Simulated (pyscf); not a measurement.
PySCF, gas phase, ωB97X-D3(BJ)/def2-SVP geometries.

### Question
Estimate by transition-state theory the rate constant of F–N•–F + F–SiH(F)–F -> F–NH–F + F–Si•(F)–F (doublet surface; H–Si broken, H–N formed) at 600 K, with ωB97M-D3(BJ)/def2-TZVP energies (ideal gas, 1 atm, RRHO with modes under 100 cm⁻¹ raised to 100, one conformer, R ln 2 for chiral ones without a mode under 150 cm⁻¹; no tunnelling).

### Answer
The electronic barrier is 31.2 kcal/mol and the thermal terms add +19.0, so ΔG‡ = 50.2 kcal/mol. With k_BT/h = 1.25e+13 s⁻¹ and RT = 1.192 kcal/mol, and a volume of 8.18e-20 cm³ per molecule at 1 atm, k = 5.4e-25 cm³ molecule⁻¹ s⁻¹. Wigner's tunnelling factor for 1474i cm⁻¹ would be 1.52, likely too low at so high a frequency. A shift of 1 kcal/mol in the barrier changes k by a factor 2.3. This is the saddle that the search found; another between the same sides may lie lower. The angle at the transferred H is 162°.
